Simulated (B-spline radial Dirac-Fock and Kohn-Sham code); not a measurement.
## Relative intensities of the L1 lines, Pa to Db

The computed values come from a radial finite-basis atomic code: one-electron (LDA, Dirac) transition rates at Dirac-Fock energies. Each entry is the share of the radiative L1 rate in per cent; values in brackets are the Scofield rates tabulated in xraylib.

| Z | element | Lβ4 | Lβ3 | Lγ2 | Lγ3 | radiative width (eV) |
| --- | --- | --- | --- | --- | --- | --- |
| 91 | Pa | 34.7 (34.8) | 31.2 (31.1) | 9.31 (9.37) | 9.51 (9.52) | 2.32 |
| 92 | U | 34.9 (35.0) | 30.5 (30.4) | 9.39 (9.45) | 9.40 (9.40) | 2.46 |
| 93 | Np | 35.1 (35.1) | 29.8 (29.7) | 9.47 (9.53) | 9.28 (9.29) | 2.60 |
| 94 | Pu | 35.2 (35.3) | 29.2 (29.0) | 9.56 (9.62) | 9.16 (9.16) | 2.74 |
| 95 | Am | 35.4 (35.5) | 28.5 (28.3) | 9.64 (9.70) | 9.03 (9.03) | 2.90 |
| 96 | Cm | 35.6 (35.7) | 27.7 (27.6) | 9.72 (9.77) | 8.89 (8.88) | 3.06 |
| 97 | Bk | 35.8 (35.8) | 27.0 (26.9) | 9.80 (9.87) | 8.75 (8.73) | 3.23 |
| 98 | Cf | 36.0 (36.0) | 26.3 (26.1) | 9.88 (9.94) | 8.59 (8.58) | 3.41 |
| 99 | Es | 36.1 (36.2) | 25.5 (25.4) | 9.95 (10.0) | 8.43 (8.42) | 3.59 |
| 100 | Fm | 36.3 (36.4) | 24.8 (24.6) | 10.0 (10.1) | 8.26 (8.24) | 3.79 |
| 101 | Md | 36.5 (36.6) | 24.0 (23.8) | 10.1 (10.2) | 8.08 (8.06) | 4.00 |
| 102 | No | 36.7 (36.7) | 23.2 (23.0) | 10.2 (10.2) | 7.89 (7.87) | 4.22 |
| 103 | Lr | 36.8 (36.9) | 22.3 (22.2) | 10.2 (10.3) | 7.69 (7.68) | 4.45 |
| 104 | Rf | 37.0 (37.0) | 21.5 (21.3) | 10.3 (10.4) | 7.49 (7.46) | 4.70 |
| 105 | Db | 37.1 | 20.7 | 10.4 | 7.28 | 4.96 |
